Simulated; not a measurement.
Ionisation of neutral seaborgium, [Rn] 5f14 6d4 7s2, to [Rn] 5f14 6d3 7s2 as the strength of local exchange is varied. Calculated with a radial shooting solver on a logarithmic mesh with Libxc functionals: scalar-relativistic Kohn-Sham, Slater X-alpha exchange (alpha = 2/3 is LDA exchange), no correlation, spin-polarised, spherical densities, point nucleus; open shells are filled with parallel spins first (spin-orbit coupling, left out, can overturn this in heavy ions).

| alpha | E(Sg) (hartree) | exchange (hartree) | IE (eV) | -e of the level emptied (eV) | <r> of it (bohr) |
|---|---|---|---|---|---|
| 0.667 | -40503.5532 | -584.8394 | 7.542 | 3.668 (6d) | 2.355 |
| 0.685 | -40519.5202 | -600.8728 | 7.755 | 3.852 (6d) | 2.339 |
| 0.71 | -40541.7076 | -623.1632 | 8.055 | 4.112 (6d) | 2.318 |
| 0.723 | -40553.2502 | -634.7641 | 8.213 | 4.249 (6d) | 2.307 |
| 0.81 | -40630.5860 | -712.5771 | 9.305 | 5.209 (6d) | 2.239 |
| 0.91 | -40719.6700 | -802.3947 | 10.630 | 6.394 (6d) | 2.169 |
| 1.031 | -40827.7362 | -911.6126 | 12.332 | 7.940 (6d) | 2.095 |

NIST Atomic Spectra Database: 7.8 +/- 0.5 eV (semi-empirical). The Delta-SCF value meets it near alpha = 0.69. Open shells are spherical and high-spin; term and fine-structure splittings are not resolved. Spin-orbit splitting is averaged out at the scalar-relativistic level.

Timing: 14 timed runs behind this took 0.31 to 0.4 s of wall time each (median 0.34 s), on one thread (processor not recorded).
